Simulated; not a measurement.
Basis-set extrapolation for CH6FSi2 (`C[SiH](F)[SiH2]`) radical (PBE0-D4/def2-TZVP geometry, frozen core). Multiplicity 2, UHF reference.

|  | def2-TZVPP | def2-QZVPP |
| --- | --- | --- |
| HF | -718.785041 | -718.809780 |
| MP2 correlation | -0.653449 | -0.706572 |
| CCSD(T) correlation | -0.725699 | not run |

Energies in hartree. Use E(X) = E(∞) + A·exp(−7.88·√X) for Hartree–Fock and E(X) = E(∞) + B·X^(−2.97) for correlation, with X = 3 and 4, and add CCSD(T) minus MP2 of the smaller set to the MP2 limit.

What is the CCSD(T) energy at the basis-set limit?

HF limit: -718.809780 + (-0.024739) × 0.13774 = -718.81319. MP2 limit: -0.706572 + (-0.053123) × 0.74074 = -0.74592. Higher-order term: -0.725699 − (-0.653449) = -0.07225. Total: -719.63136 hartree, 3.28 eV below CCSD(T)/def2-TZVPP.

Wall times of runs on this molecule (10 atoms): PBE0-D4/def2-TZVPP single point, 3.4 s; CCSD(T)/def2-TZVPP single point, 9 min. They ran on 4 threads of AMD EPYC 7B13. The hosts were shared, so the times are rough. The program was a development build.
